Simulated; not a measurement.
A structure relaxed at r2SCAN-D4/def2-SVP, charge 0, singlet:

Cartesian coordinates in Å:
```
B 0.667 -0.241 1.001
B 1.071 0.479 -0.357
C -0.710 -0.844 0.707
C -0.115 -0.701 -0.620
C -0.266 0.711 -1.068
C -0.647 0.597 0.337
```

Task: Give its formula and point group.

Result: B₂C₄. Point group C2 (tolerance 0.1 Å).

Task: Summarise the bond lengths by kind (pairs closer than 1.2 times the sum of covalent radii, bridged metal pairs left out).

Result: 6 × B–C 1.53 to 1.86 Å; 5 × C–C 1.46 to 1.70 Å; 1 × B–B 1.59 Å.

The restricted singlet is unstable towards broken spin symmetry in Hartree–Fock (as tested in another run); at r2SCAN-D4/def2-SVP this wasn't settled. Another isomer (singlet) lies 1.93 eV lower at PBE0-D4/def2-TZVP; other spin states weren't run for this one.

Run time: the r2SCAN-D4/def2-SVP relaxation behind this (6 atoms in its input) took 11 s of wall time on 4 threads of Arm Neoverse V2. The host was shared, so the time is rough. The program was a development build.
